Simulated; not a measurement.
Cost and result up the ladder for Au(CO)Me (C2H3AuO) (7 atoms). Total charge 0; singlet. Geometry: PBE0-D4/def2-SVP.

Cartesian coordinates in Å:
```
Au -0.4238 -0.1013 -0.4351
C -1.7748 -0.4173 -1.8252
O -2.5529 -0.5973 -2.6267
C 0.9842 0.2308 1.0124
H 1.9293 -0.2808 0.7684
H 0.6401 -0.1413 1.9911
H 1.1979 1.3071 1.1150
```

The program on 4 threads of Arm Neoverse V2 on a shared host. Times are rough, and most runs start from the orbitals of an earlier one. ωB97M-V/def2-TZVP serves as the yardstick here, not as an exact answer. Differences are given only for rows in sets of like size (and for xTB, whose basis is part of the method), since another set adds its own error. Binding counts from free atoms at the same level (Au doublet, C triplet, O triplet, H doublet; other spins of the atoms weren't run), without zero-point energy or a counterpoise term.

In the def2 sets Au takes a core potential; there is no spin–orbit coupling. B3LYP takes the VWN-RPA correlation. HSE06 is defined as in plane-wave codes, on full-range PBE exchange. Correlated methods freeze 3 core orbitals; core or outer-core shells of Au are correlated, in sets that lack core-valence functions.

Correlated methods converge slowly with the basis.

```json
{"level": "PBE-D4/def2-SVP", "functions": "89", "wall time": "0.6 s"}
{"level": "PBE0-D4/def2-SVP", "functions": "89", "wall time": "0.7 s"}
{"level": "MP2/def2-TZVP", "functions": "151", "wall time": "0.85 s"}
{"level": "PBE-D4/def2-TZVP", "functions": "151", "wall time": "0.9 s"}
{"level": "PBE0-D4/def2-TZVP", "functions": "151", "wall time": "1.1 s"}
{"level": "B3LYP-D4/def2-TZVP", "functions": "151", "wall time": "1.2 s"}
{"level": "BHLYP-D4/def2-TZVP", "functions": "151", "wall time": "1.3 s"}
{"level": "HSE06-D4/def2-TZVP", "functions": "151", "wall time": "1.4 s"}
{"level": "PBE0-D4/def2-TZVPD", "functions": "184", "wall time": "1.6 s"}
{"level": "r2SCANh-D4/def2-TZVP", "functions": "151", "wall time": "2.4 s"}
{"level": "r2SCAN-D4/def2-TZVPD", "functions": "184", "wall time": "2.6 s"}
{"level": "B97M-V/def2-TZVP", "functions": "151", "wall time": "4.2 s"}
{"level": "ωB97M-V/def2-TZVP", "functions": "151", "wall time": "4.2 s"}
{"level": "CCSD(T)/def2-TZVPP", "functions": "191", "wall time": "83 s"}
```

(1) Estimate what each level gives for the binding energy per atom (eV).

Answers

(1) 
| level | binding energy per atom (eV) | difference from ωB97M-V/def2-TZVP (eV) | remarks |
| --- | --- | --- | --- |
| PBE-D4/def2-SVP | 4.23 | – | – |
| PBE0-D4/def2-SVP | 4.08 | – | – |
| MP2/def2-TZVP | 4.13 | 0.07 | test for broken spin undecided |
| PBE-D4/def2-TZVP | 4.22 | 0.16 | – |
| PBE0-D4/def2-TZVP | 4.07 | 0.01 | – |
| B3LYP-D4/def2-TZVP | 4.04 | -0.02 | – |
| BHLYP-D4/def2-TZVP | 3.84 | -0.22 | – |
| HSE06-D4/def2-TZVP | 4.07 | 0.01 | – |
| PBE0-D4/def2-TZVPD | 4.07 | 0.01 | – |
| r2SCANh-D4/def2-TZVP | 4.06 | 0.00 | – |
| r2SCAN-D4/def2-TZVPD | 4.11 | 0.06 | – |
| B97M-V/def2-TZVP | 4.04 | -0.02 | – |
| ωB97M-V/def2-TZVP | 4.06 | 0.00 | – |
| CCSD(T)/def2-TZVPP | 4.01 | -0.05 | – |
